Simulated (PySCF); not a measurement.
Compound: cyclo-(F2SiCH2)2, C₂H₄F₄Si₂.
Geometry (PBE0-D3(BJ)/def2-SVP, Å), atoms numbered from 1 in this order:
```
atom  x, y, z in Å
Si1   -1.2535   -0.1923   -0.1476
F2    -2.4215    0.8892    0.1121
F3    -1.9712   -1.5521   -0.6358
C4    -0.0851   -0.4217    1.3010
Si5    1.2731    0.1784    0.1559
F6     2.4363   -0.9079   -0.1080
F7     1.9987    1.5335    0.6454
C8     0.1040    0.4109   -1.2918
H9     0.0236   -1.4593    1.6539
H10   -0.2849    0.2236    2.1708
H11    0.3041   -0.2340   -2.1620
H12   -0.0082    1.4488   -1.6429
```

The closed-shell ground state was solved at several levels (PySCF, density fitting, gas phase, non-relativistic). The dipole stays under 0.02 D at every level.

```tsv
level	basis functions	total energy (Eh)	HOMO (eV)	LUMO (eV)	gap (eV)
B3LYP/pcSseg-1	170	-1057.2452	-8.67	-0.53	8.14
CAM-B3LYP/def2-SVPD	212	-1056.6211	-10.34	0.44	10.78
```

What might PBE0/pcSseg-1 (170 basis functions) give for the same quantities?

Total energy -1056.4872 Eh, HOMO -8.95 eV, LUMO -0.37 eV, gap 8.58 eV.

Over all these levels, which gives the widest orbital gap and which the narrowest?

CAM-B3LYP/def2-SVPD (range-separated hybrid) has the widest, 10.78 eV, and B3LYP/pcSseg-1 (global hybrid, 20 % exact exchange) the narrowest, 8.14 eV. Functional and basis both differ between the two, so the spread mixes both effects.

One conformer stands for the species.

Wall time of the runs with 12 atoms in the input: B3LYP/pcSseg-1 NMR shielding, 23 s; PBE0/pcSseg-1 NMR shielding, 33 s; TDDFT CAM-B3LYP/def2-SVPD, 60 s. They ran on one thread of AMD EPYC 7R43. This isn't a like-for-like benchmark. The hosts were shared with other jobs, which can slow a run.
